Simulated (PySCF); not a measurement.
PySCF job for In(H)2(Cl)(NH3) (ClH5InN), SMILES N.[InH2][Cl] (of its parts, which are bonded in the computed structure), neutral, multiplicity 1, C-PCM-B3LYP/def2-SVP. Coordinates come from a B3LYP-D3(BJ)/def2-SVP optimisation. The def2 effective core potentials stand for the cores of In; spin–orbit coupling is left out.

```python
import numpy as np
from pyscf import gto, scf, dft
from pyscf.solvent import pcm

mol = gto.M(
    atom='''
    In    0.43518206    0.45496026   -0.00000000
    H     0.86986064    1.01032220    1.57844942
    H     0.86986064    1.01032220   -1.57844941
    Cl   -0.16022631   -1.91014160    0.00000000
    N    -1.92581950    0.82320273    0.00000000
    H    -2.31633863    1.27678928   -0.82775075
    H    -2.31633863    1.27678928    0.82775075
    H    -2.22638111   -0.15728757   -0.00000000
    ''',
    basis='def2-SVP',
    ecp={'In': 'def2-svp'},
    charge=0,
    spin=0,
    max_memory=1600,
    verbose=3,
)
mf = dft.RKS(mol, xc='b3lyp').density_fit(auxbasis='def2-universal-jkfit')
mf.grids.level = 3
mf.conv_tol = 1e-9
mf.max_cycle = 100
mf.kernel()
res = {}
for name, eps in {'water': 78.355, 'cyclohexanone': 15.619, 'acetonitrile': 35.688}.items():
    s = mf.PCM()
    s.with_solvent.method, s.with_solvent.eps, s.with_solvent.lebedev_order = 'C-PCM', eps, 29
    s.kernel(mf.make_rdm1())
    res[name] = (s.e_tot, eps, s.dip_moment(), s.mo_energy, s.converged)
    print(f'{name}: electrostatic solvation free energy {(s.e_tot - mf.e_tot) * 627.509474:.3f} kcal/mol')
```

Log of the run:

```
converged SCF energy = -708.041375042081

WARN: PCM is an experimental feature. It is still in testing.
Features and APIs may be changed in the future.

converged SCF energy = -708.059625097568
Dipole moment(X, Y, Z, Debye): -4.67769,  4.79400, -0.00000
water: electrostatic solvation free energy -11.452 kcal/mol

WARN: PCM is an experimental feature. It is still in testing.
Features and APIs may be changed in the future.

converged SCF energy = -708.058529816161
Dipole moment(X, Y, Z, Debye): -4.62668,  4.73516, -0.00000
cyclohexanone: electrostatic solvation free energy -10.765 kcal/mol

WARN: PCM is an experimental feature. It is still in testing.
Features and APIs may be changed in the future.

converged SCF energy = -708.059297066854
Dipole moment(X, Y, Z, Debye): -4.66237,  4.77635, -0.00000
acetonitrile: electrostatic solvation free energy -11.246 kcal/mol
```

The calculation finished and met its thresholds.
